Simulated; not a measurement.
`CCCCCCCCO` + H–F → `CCCF` + `CCCCCO`  (substitution at a C–C bond)

Gas-phase electronic energies from the program, PBE0-D4/def2-TZVP geometries. CCSD(T)/CBS adds triple-zeta CCSD(T) − MP2 to the extrapolated MP2 energy (def2 sets, frozen cores). This one scheme is used for every species. DFT in def2-TZVPP. B3LYP here is the variant with VWN-RPA as its local correlation; programs differ in this. Each species was taken in one conformer, which may not be the lowest.

```tsv
level	ΔE (eV)
B3LYP	0.11
LC-ωPBE	0.25
RPA@PBE/def2-TZVPP	0.33
SCS-MP2/def2-QZVPP	0.40
```

(1) What does CCSD(T)/CBS give? (An estimate is asked.)

Largest T1 diagnostic among the species: 0.010.

Results:

(1) The calculation gave: +0.43 eV. The listed levels differ from it by -0.32, -0.18, -0.10, -0.03 eV.

The D4 term adds +0.13 eV with B3LYP and +0.08 eV with PBE0; it sums over pairs of atoms, weighted by their polarisabilities, and B3LYP, whose exchange is more repulsive, gets the larger term. Leaving LDA and LC-ωPBE aside and taking each functional with its dispersion term where it has one, the values, not all of them listed here, spread over 0.17 eV, from BLYP-D4 to PBE-QIDH. LDA lies +0.13 eV from PBE without D4.

CCSD(T)/CBS has its own doubt, a few kJ/mol and more with outer-core shells, so smaller differences from it don't rank the levels.

Wall times of runs on species here (2 to 11 atoms): CCSD(T)/def2-QZVPP single point, 0.75 s on 2 threads; PBE0-D4/def2-TZVP vibrational analysis (2 runs), 1.2 to 71 s each on 2 to 4 threads. The processor was Intel Xeon Platinum 8175M (where recorded). Some hosts were shared, so the times are rough. The program was a development build.
